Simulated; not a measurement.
Values are calculated unless marked as measured or tabulated.
At47+, 38 electrons, occupied as [Kr] 4d2 (the NIST ground configuration).

Code: a radial shooting solver on a logarithmic mesh with Libxc functionals. Model: scalar-relativistic Kohn-Sham, PBE, spin-polarised, spherical densities, finite nucleus; open shells are filled with parallel spins first (spin-orbit coupling, left out, can overturn this in heavy ions); Fermi nuclear charge, rms radius 5.5391 fm.

Energy parts (eV):
| part | energy |
|---|---|
| total | -580274.67 |
| kinetic | 668276.62 |
| electron-nucleus | -1358276.42 |
| Hartree | 118320.61 |
| exchange-correlation | -8595.48 |

Orbitals (lengths in bohr, moments of r in powers of bohr; r(max) is where P^2 peaks; r(90%) holds 90 % of the orbital's charge):
orbital  occ.  eigenvalue (eV)  r(90%)      <r>    r(max)
1s up       1        -98213.88  0.0281  0.01529  0.009303
1s down     1        -98213.84  0.0281  0.01529  0.009303
2s up       1        -19736.25   0.100  0.06427   0.05432
2s down     1        -19733.41   0.100  0.06427   0.05432
2p up       3        -17145.72  0.0960  0.05878   0.04555
2p down     3        -17143.35  0.0960  0.05878   0.04554
3s up       1        -6518.401   0.240   0.1641    0.1524
3s down     1        -6516.958   0.240   0.1640    0.1524
3p up       3        -5778.893   0.248   0.1660    0.1530
3p down     3        -5777.272   0.247   0.1659    0.1530
3d up       5        -5078.612   0.231   0.1499    0.1244
3d down     5        -5076.199   0.231   0.1499    0.1244
4s up       1        -3009.579   0.468   0.3310    0.3254
4s down     1        -3001.951   0.468   0.3310    0.3253
4p up       3        -2736.965   0.490   0.3436    0.3383
4p down     3        -2729.467   0.490   0.3437    0.3382
4d up       2        -2459.760   0.496   0.3410    0.3320
4d down     0        -2452.275   0.496   0.3412    0.3319

The highest occupied level is 4d up at -2459.8 eV. The density falls to 0.001 e/bohr^3 at r = 0.91 bohr. The spin density at the nucleus is -43.41 e/bohr^3 (1s -3.91, 2s -38.79, 3s -6.57, 4s 5.86). Spin moment in Bohr magnetons: 2.

Time and hardware: the calculation behind this needed 0.25 s on one thread (processor not recorded).
